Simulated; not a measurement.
Reactions of `CCCCCCCCCCCC`.

Calculated with an electronic-structure code (gas phase, PBE0-D4/def2-TZVP geometries, no zero-point term in ΔE). CCSD(T)/CBS is the MP2 limit (def2-TZVPP, def2-QZVPP) plus CCSD(T) − MP2 in def2-TZVPP, frozen cores. This one scheme is used for every species. DFT in def2-TZVPP. def2 core potentials past Kr. For Cd, Se outer-core shells are correlated without core-valence functions, which leaves a few kJ/mol of doubt a bond. Scalar relativity is left out up to krypton. One conformer a species, not always the lowest.

| reaction | B2PLYP (kJ/mol) | ωB97M-V (kJ/mol) | HF/CBS(def2) (kJ/mol) | CCSD(T)/CBS(def2) (kJ/mol) |
| --- | --- | --- | --- | --- |
| `CCCCCCCCCCCC` + `[OH][Cd][SH]` → `C[S][Cd][OH]` + `CCCCCCCCCCC` | 14 | 23 | 12 | 22 |
| `CCCCCCCCCCCC` + ethanol → `CCCCCCCO` + `CCCCCCC` | -11 | -2 | -23 | -3 |
| `CCCCCCCCCCCC` + H₂O → `CCCCCCCCO` + `CCCC` | 23 | 37 | 3 | 45 |
| `CCCCCCCCCCCC` + acetaldehyde → `CCCCCCCC=O` + `CCCCCC` | -6 | 1 | -14 | 0 |
| `CCCCCCCCCCCC` + ethylene → `C=CCCCCCCCCCC` + ethane | -15 | -12 | -12 | -11 |
| `CCCCCCCCCCCC` + `CC(C)N` → `CCCCNC(C)C` + `CCCCCCCC` | 17 | 25 | 10 | 27 |
| `CCCCCCCCCCCC` + dimethylamine → `CCCCNC` + `CCCCCCCCC` | -7 | -3 | -11 | -2 |
| `CCCCCCCCCCCC` + CH₃SH → `CCCCSC` + `CCCCCCCC` | -16 | -6 | -19 | -7 |
| `CCCCCCCCCCCC` + ethanol → `CCCCCCCCCCO` + `CCCC` | -6 | -2 | -11 | -3 |
| `CCCCCCCCCCCC` + `C[Se][SiH2]O` → `CO[SiH2][Se]C` + `CCCCCCCCCCC` | 36 | 44 | 25 | 47 |

Largest T1 diagnostic: 0.015, for `[OH][Cd][SH]`.

Wall-clock times of runs on species here (3 to 38 atoms): PBE0-D4/def2-TZVPP single point (27 runs), 0.2 to 22 s each on 2 to 11 threads, plus one NVIDIA H100 GPU for 15 of the runs; CCSD(T)/def2-TZVPP single point (27 runs), 0.3 s to 6.1 min each on 2 to 11 threads, plus one NVIDIA H100 GPU for 16 of the runs. They ran on various AMD EPYC, Arm Neoverse and Intel Xeon processors (where recorded). Some hosts and some GPUs were shared, and the program was a development build.
